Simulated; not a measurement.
**A basis-limit estimate, worked out**

An elementary step of CH3BCl2O, singlet (CH₃BCl₂O ([CH3][O][B]([Cl])[Cl]) → CH₂BClO ([Cl][B]1[CH2][O]1) + HCl; B–Cl, C–H broken or loosened, B–C, Cl–H formed or tightened). “Start” and “end” are the PBE0-D4/def2-TZVP structures reached by relaxing down either side of its saddle point, with the molecules still in contact.

Basis: def2-TZVPP and def2-QZVPP; cores frozen in the correlated methods.

Energies in eV:

| quantity | end | start |
| --- | --- | --- |
| Hartree–Fock, triple zeta (X = 3) | -28797.10114 | -28799.86896 |
| Hartree–Fock, quadruple zeta (X = 4) | -28797.96963 | -28800.73463 |
| MP2 correlation, X = 3 | -24.15537 | -23.96644 |
| MP2 correlation, X = 4 | -26.19206 | -26.01893 |
| CCSD(T) correlation, X = 3 | -26.46623 | -26.24140 |

Question: Work out the step energy at the basis limit: extrapolate Hartree–Fock as E(X) = E∞ + A exp(−7.88 √X) and the MP2 correlation as E(X) = E∞ + B X^−2.97 (the exponents that Neese and Valeev fitted for def2-TZVPP and QZVPP), then add CCSD(T) − MP2 in triple zeta.

Answer: Each step is linear, so take the differences first (end − start): Hartree–Fock 2.76782 (X = 3) and 2.76500 (X = 4); MP2 correlation -0.18893 and -0.17313; CCSD(T) correlation -0.22483.
Two points give E∞ = E(4) + w [E(4) − E(3)], with w = 1/(exp(7.88 (2 − √3)) − 1) = 0.1377 for Hartree–Fock and w = 1/((4/3)^2.97 − 1) = 0.7407 for the correlation.
Hartree–Fock: 2.76500 + 0.1377 × (-0.00282) = 2.7646 eV.
MP2 correlation: -0.17313 + 0.7407 × 0.01580 = -0.1614 eV.
CCSD(T) − MP2: -0.22483 − (-0.18893) = -0.0359 eV.
Sum: 2.7646 + (-0.1614) + (-0.0359) = 2.5673 eV, or 59.20 kcal/mol. Plain CCSD(T) in triple zeta gives 2.5430 eV, so the larger basis shifts the result by 0.0243 eV.

T1 diagnostic: at most 0.014.

Labels in which every atom is bracketed show which atoms are joined, not bond orders.

For scale, one of the runs: CCSD(T)/def2-TZVPP, 219 basis functions, launched by `dft run in.yaml --threads 4 --pin off --events-out ev --progress --plain --max-ram 9574MiB`. Hardware: 4 CPU threads of an Arm Neoverse V2, shared host. Wall time 80 s; peak host memory 3.3 GiB.
